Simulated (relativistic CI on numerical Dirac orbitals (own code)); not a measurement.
**Pu LXVII: computed level list**

Method of calculation: Dirac-Coulomb-Breit CI, orbitals from a KLI potential per configuration, model QED, unscaled Slater integrals (own radial code, finite nucleus).

Configuration list (outside the closed core [Ne]): 3s²3p⁶3d¹⁰, 3s²3p⁶3d⁹4s, 3s²3p⁶3d⁹4p, 3s²3p⁶3d⁹4d, 3s²3p⁵3d¹⁰4s, 3s²3p⁶3d⁹4f, 3s²3p⁵3d¹⁰4p, 3s²3p⁶3d⁸4s², 3s²3p⁶3d⁸4s4p, 3s²3p⁵3d¹⁰4d, 3s²3p⁶3d⁹5s, 3s3p⁶3d¹⁰4s, 3s²3p⁵3d¹⁰4f, 3s²3p⁶3d⁸4s4d, 3s²3p⁶3d⁸4p², 3s²3p⁵3d⁹4s². Levels of other configurations are missing.

| No. | Configuration | Term | J | E (10³ cm⁻¹) | % | Landé g | jj configuration (%) |
| --- | --- | --- | --- | --- | --- | --- | --- |
| 41 | 3s²3p⁶3d⁹4d | ³F | 3 | 31016.9 | 51 | 1.072 | 3d3/2^3 3d5/2^6 4d5/2 (100) |
| 42 | 3s²3p⁶3d⁹4f | ³H° | 5 | 31050.2 | 52 | 1.011 | 3d5/2^5 4f5/2 (100) |
| 43 | 3s²3p⁶3d⁹4f | ³D° | 2 | 31072.0 | 55 | 1.066 | 3d5/2^5 4f5/2 (98) |
| 44 | 3s²3p⁶3d⁹4f | ³F° | 3 | 31106.2 | 55 | 1.047 | 3d5/2^5 4f5/2 (98) |
| 45 | 3s²3p⁶3d⁹4f | ³G° | 4 | 31115.1 | 51 | 1.018 | 3d5/2^5 4f5/2 (100) |
| 46 | 3s²3p⁶3d⁹4f | ³H° | 6 | 31218.1 | 100 | 1.154 | 3d5/2^5 4f7/2 (100) |
| 47 | 3s²3p⁶3d⁹4f | ¹D° | 2 | 31236.2 | 55 | 1.094 | 3d5/2^5 4f7/2 (98) |
| 48 | 3s²3p⁶3d⁹4f | ³F° | 4 | 31289.2 | 64 | 1.146 | 3d5/2^5 4f7/2 (100) |
| 49 | 3s²3p⁶3d⁹4f | ³G° | 5 | 31306.7 | 83 | 1.154 | 3d5/2^5 4f7/2 (100) |
| 50 | 3s²3p⁶3d⁹4f | ¹F° | 3 | 31314.2 | 48 | 1.116 | 3d5/2^5 4f7/2 (98) |
| 51 | 3s²3p⁶3d⁹4f | ¹P° | 1 | 31533.0 | 40 | 0.904 | 3d5/2^5 4f7/2 (91) |
| 52 | 3s²3p⁶3d⁹4f | ³H° | 4 | 32735.9 | 85 | 0.820 | 3d3/2^3 3d5/2^6 4f5/2 (100) |
| 53 | 3s²3p⁶3d⁹4f | ³F° | 2 | 32765.8 | 50 | 0.878 | 3d3/2^3 3d5/2^6 4f5/2 (98) |
| 54 | 3s²3p⁶3d⁹4f | ³G° | 3 | 32824.7 | 70 | 0.822 | 3d3/2^3 3d5/2^6 4f5/2 (100) |
| 55 | 3s²3p⁶3d⁹4f | ³P° | 2 | 32905.7 | 47 | 1.263 | 3d3/2^3 3d5/2^6 4f7/2 (98) |
| 56 | 3s²3p⁶3d⁹4f | ³H° | 5 | 32938.6 | 47 | 1.029 | 3d3/2^3 3d5/2^6 4f7/2 (100) |
| 57 | 3s²3p⁵3d¹⁰4p | ³D | 3 | 32963.3 | 100 | 1.318 | 3p3/2^3 4p3/2 (100) |
| 58 | 3s²3p⁵3d¹⁰4p | ¹P | 1 | 32964.6 | 56 | 1.311 | 3p3/2^3 4p3/2 (100) |
| 59 | 3s²3p⁶3d⁹4f | ³F° | 3 | 32977.6 | 42 | 1.136 | 3d3/2^3 3d5/2^6 4f7/2 (100) |
| 60 | 3s²3p⁶3d⁹4f | ³G° | 4 | 32992.6 | 46 | 1.066 | 3d3/2^3 3d5/2^6 4f7/2 (100) |
| 61 | 3s²3p⁵3d¹⁰4p | ³P | 2 | 33022.3 | 67 | 1.319 | 3p3/2^3 4p3/2 (100) |
| 62 | 3s²3p⁶3d⁹4f | ¹P° | 1 | 33027.1 | 60 | 0.920 | 3d3/2^3 3d5/2^6 4f5/2 (96) |
| 63 | 3s²3p⁵3d¹⁰4p | ¹S | 0 | 33265.3 | 62 |  | 3p3/2^3 4p3/2 (98) |
| 64 | 3s²3p⁵3d¹⁰4d | ³P° | 0 | 34653.9 | 100 |  | 3p3/2^3 4d3/2 (100) |
| 65 | 3s²3p⁵3d¹⁰4d | ³P° | 1 | 34700.6 | 58 | 1.093 | 3p3/2^3 4d3/2 (99) |
| 66 | 3s²3p⁵3d¹⁰4d | ³F° | 3 | 34703.8 | 53 | 1.049 | 3p3/2^3 4d3/2 (100) |
| 67 | 3s²3p⁵3d¹⁰4d | ³D° | 2 | 34741.9 | 54 | 1.058 | 3p3/2^3 4d3/2 (100) |
| 68 | 3s²3p⁵3d¹⁰4d | ³F° | 4 | 35298.2 | 100 | 1.237 | 3p3/2^3 4d5/2 (100) |
| 69 | 3s²3p⁵3d¹⁰4d | ¹D° | 2 | 35324.2 | 48 | 1.196 | 3p3/2^3 4d5/2 (100) |
| 70 | 3s²3p⁵3d¹⁰4d | ¹P° | 1 | 35325.6 | 62 | 1.061 | 3p3/2^3 4d5/2 (100) |
| 71 | 3s²3p⁵3d¹⁰4d | ³D° | 3 | 35358.3 | 71 | 1.228 | 3p3/2^3 4d5/2 (100) |
| 72 | 3s²3p⁵3d¹⁰4f | ³D | 1 | 37017.6 | 100 | 0.500 | 3p3/2^3 4f5/2 (100) |
| 73 | 3s²3p⁵3d¹⁰4f | ³G | 4 | 37081.1 | 54 | 1.024 | 3p3/2^3 4f5/2 (100) |
| 74 | 3s²3p⁵3d¹⁰4f | ³D | 2 | 37089.0 | 61 | 0.966 | 3p3/2^3 4f5/2 (92) |
| 75 | 3s²3p⁵3d¹⁰4f | ³F | 3 | 37131.0 | 53 | 0.994 | 3p3/2^3 4f5/2 (100) |
| 76 | 3s²3p⁵3d¹⁰4s | ³P° | 0 | 37170.7 | 100 |  | 3p1/2 3p3/2^4 4s (100) |
| 77 | 3s²3p⁵3d¹⁰4s | ³P° | 1 | 37187.9 | 66 | 1.310 | 3p1/2 3p3/2^4 4s (100) |
| 78 | 3s²3p⁵3d¹⁰4f | ³G | 5 | 37237.6 | 100 | 1.188 | 3p3/2^3 4f7/2 (100) |
| 79 | 3s²3p⁵3d¹⁰4f | ¹F | 3 | 37287.1 | 46 | 1.125 | 3p3/2^3 4f7/2 (100) |
| 80 | 3s²3p⁵3d¹⁰4f | ³F | 4 | 37332.7 | 71 | 1.168 | 3p3/2^3 4f7/2 (100) |
| 81 | 3s²3p⁵3d¹⁰4f | ¹D | 2 | 37368.7 | 65 | 0.967 | 3p3/2^3 4f7/2 (92) |
| 82 | 3s²3p⁵3d¹⁰4p | ³D | 1 | 38374.1 | 74 | 0.645 | 3p1/2 3p3/2^4 4p1/2 (100) |
| 83 | 3s²3p⁵3d¹⁰4p | ³P | 0 | 38568.2 | 64 |  | 3p1/2 3p3/2^4 4p1/2 (100) |
| 84 | 3s²3p⁶3d⁹5s | ³D | 3 | 38742.1 | 100 | 1.316 | 3d5/2^5 5s (100) |
| 85 | 3s²3p⁶3d⁹5s | ¹D | 2 | 38750.5 | 60 | 1.046 | 3d5/2^5 5s (100) |
| 86 | 3s3p⁶3d¹⁰4s | ³S | 1 | 40053.3 | 99 | 1.971 | 3s 4s (99) |
| 87 | 3s3p⁶3d¹⁰4s | ¹S | 0 | 40220.3 | 100 |  | 3s 4s (100) |
| 88 | 3s²3p⁶3d⁹5s | ³D | 1 | 40433.9 | 100 | 0.475 | 3d3/2^3 3d5/2^6 5s (100) |
| 89 | 3s²3p⁶3d⁹5s | ³D | 2 | 40436.4 | 60 | 1.082 | 3d3/2^3 3d5/2^6 5s (100) |
| 90 | 3s²3p⁵3d¹⁰4p | ³D | 2 | 41376.8 | 50 | 1.152 | 3p1/2 3p3/2^4 4p3/2 (100) |
| 91 | 3s²3p⁵3d¹⁰4p | ³P | 1 | 41377.7 | 50 | 1.498 | 3p1/2 3p3/2^4 4p3/2 (99) |
| 92 | 3s²3p⁵3d¹⁰4d | ³F° | 2 | 43091.4 | 74 | 0.752 | 3p1/2 3p3/2^4 4d3/2 (100) |
| 93 | 3s²3p⁵3d¹⁰4d | ³D° | 1 | 43121.2 | 50 | 0.825 | 3p1/2 3p3/2^4 4d3/2 (100) |
| 94 | 3s²3p⁵3d¹⁰4d | ³P° | 2 | 43705.0 | 47 | 1.281 | 3p1/2 3p3/2^4 4d5/2 (100) |
| 95 | 3s²3p⁵3d¹⁰4d | ³F° | 3 | 43709.8 | 44 | 1.099 | 3p1/2 3p3/2^4 4d5/2 (100) |
| 96 | 3s²3p⁵3d¹⁰4f | ³G | 3 | 45472.0 | 73 | 0.814 | 3p1/2 3p3/2^4 4f5/2 (100) |
| 97 | 3s²3p⁵3d¹⁰4f | ³F | 2 | 45539.9 | 45 | 0.882 | 3p1/2 3p3/2^4 4f5/2 (100) |
| 98 | 3s²3p⁵3d¹⁰4f | ³D | 3 | 45663.1 | 54 | 1.195 | 3p1/2 3p3/2^4 4f7/2 (100) |
| 99 | 3s²3p⁵3d¹⁰4f | ³G | 4 | 45678.6 | 41 | 1.073 | 3p1/2 3p3/2^4 4f7/2 (100) |
| 100 | 3s²3p⁶3d⁸4s² | ³F | 4 | 45854.4 | 83 | 1.189 | 3d5/2^4 (99) |
| 101 | 3s²3p⁶3d⁸4s² | ¹D | 2 | 45961.3 | 48 | 1.172 | 3d5/2^4 (99) |
| 102 | 3s²3p⁶3d⁸4s² | ¹S | 0 | 46203.1 | 55 |  | 3d5/2^4 (99) |
| 103 | 3s²3p⁶3d⁸4s4p | ⁵D° | 4 | 46903.2 | 31 | 1.258 | 3d5/2^4 4s 4p1/2 (100) |
| 104 | 3s²3p⁶3d⁸4s4p | ³G° | 5 | 46996.7 | 43 | 1.220 | 3d5/2^4 4s 4p1/2 (100) |
| 105 | 3s²3p⁶3d⁸4s4p | ³F° | 4 | 47012.1 | 25 | 1.130 | 3d5/2^4 4s 4p1/2 (100) |
| 106 | 3s²3p⁶3d⁸4s4p | ³D° | 2 | 47014.6 | 28 | 1.240 | 3d5/2^4 4s 4p1/2 (100) |
| 107 | 3s²3p⁶3d⁸4s4p | ³D° | 3 | 47017.0 | 36 | 1.155 | 3d5/2^4 4s 4p1/2 (100) |
| 108 | 3s²3p⁶3d⁸4s4p | ³D° | 3 | 47108.4 | 32 | 1.232 | 3d5/2^4 4s 4p1/2 (100) |
| 109 | 3s²3p⁶3d⁸4s4p | ¹D° | 2 | 47116.7 | 23 | 1.131 | 3d5/2^4 4s 4p1/2 (100) |
| 110 | 3s²3p⁶3d⁸4s4p | ³D° | 1 | 47117.7 | 34 | 1.078 | 3d5/2^4 4s 4p1/2 (100) |

Energies count from the lowest computed level; ° marks odd parity. Filled j subshells are mostly left out of the jj labels.

The mean weight of the leading LS term, summed over parents, in these 70 levels is 61 %, and that of the leading jj configuration (from the same eigenvectors) 99 %, so the LS labels are nominal.

At this charge energies of transitions that change n are usually good to better than 1 %, and those within a shell (Δn = 0) to a few per cent.

LS names give the leading component of a level, which can be under half, so a name can repeat, a term be missing and a line seem to break the LS rules.

The calculation behind this needed 0.95 s (wall time) on one thread (processor not recorded).
